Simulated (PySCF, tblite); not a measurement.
Species: C₄H₁₂NOP.
Atom-mapped SMILES: `[CH3:1][NH:2][P:3]([CH3:4])[CH2:5][O:6][CH3:7]` (hydrogens: H8, H9, H10 on C1; H11 on N2; H12, H13, H14 on C4; H15, H16 on C5; H17, H18, H19 on C7)

The geometry is computed with GFN2-xTB (gas phase).

Task: What internal coordinates does the optimisation give?

Result: 
| bond | length (pm) |
| --- | --- |
| C1–N2 | 145.0 |
| N2–P3 | 169.9 |
| P3–C4 | 186.8 |
| P3–C5 | 186.9 |
| C5–O6 | 140.6 |
| O6–C7 | 140.3 |
| C1–H8, C1–H9, C1–H10 | 109.2 |
| N2–H11 | 101.6 |
| C4–H12, C4–H13, C4–H14 | 108.8 |
| C5–H15, C5–H16 | 110.1 |
| C7–H17, C7–H18, C7–H19 | 109.5 |

Bonds in one row agree within 1 pm and their mean is given. A selection of angles:
| angle | degrees |
| --- | --- |
| N2–C1–H8 | 108.4 |
| N2–C1–H9 | 113.8 |
| N2–C1–H10 | 109.2 |
| H8–C1–H9 | 108.3 |
| H8–C1–H10 | 108.7 |
| C1–N2–P3 | 119.6 |
| C1–N2–H11 | 112.5 |
| P3–N2–H11 | 113.1 |
| N2–P3–C4 | 103.7 |
| N2–P3–C5 | 95.6 |
| C4–P3–C5 | 96.7 |
| P3–C4–H12 | 110.1 |
| H12–C4–H13 | 110.0 |
| H13–C4–H14 | 108.5 |
| P3–C5–O6 | 109.6 |
| P3–C5–H15 | 109.2 |
| P3–C5–H16 | 108.3 |
| O6–C5–H15 | 111.0 |
| H15–C5–H16 | 107.9 |
| C5–O6–C7 | 113.0 |
| O6–C7–H17 | 106.8 |
| O6–C7–H18 | 111.2 |
| H17–C7–H18 | 109.5 |

Torsions: C1–N2–P3–C4 -89° (synclinal); N2–P3–C5–O6 53° (synclinal); P3–C5–O6–C7 -178° (antiperiplanar). The mirror-image conformer, all signs reversed, is as good.

P3 (three-coordinate phosphorus) is pyramidal (angles 103.7°, 96.7° and 95.6°, sum 295.9°, 0.87 Å off the plane of its three neighbours). Of the pairs four or more bonds apart, those above aside, O6···H12 is among the closest relative to their van der Waals radii: 2.46 Å, 90 % of the sum of Bondi's values. N2 (nitrogen bonded to C, P and H) is pyramidal (angles 119.6°, 113.1° and 112.5°, sum 345.3°, 0.30 Å off the plane of its three neighbours). H11 on N2 lies 2.40 Å from O6, 4 bonds away (angle at H 107°; Bondi radii sum to 2.72 Å).

Point group: C1 (no symmetry element, even within 0.4 Å). Its GFN2-xTB frequencies are all real (lowest 65 cm⁻¹). One conformer, not necessarily the lowest. 3 starts were optimised and ended at 0.00, 0.65 and 1.36 kcal/mol (GFN2-xTB); the lowest of these is shown.

Timing: one of the runs behind this, the PBE0/pcSseg-1 NMR shielding run (19 atoms in its input), took 70 s of wall time on one thread (processor not recorded).
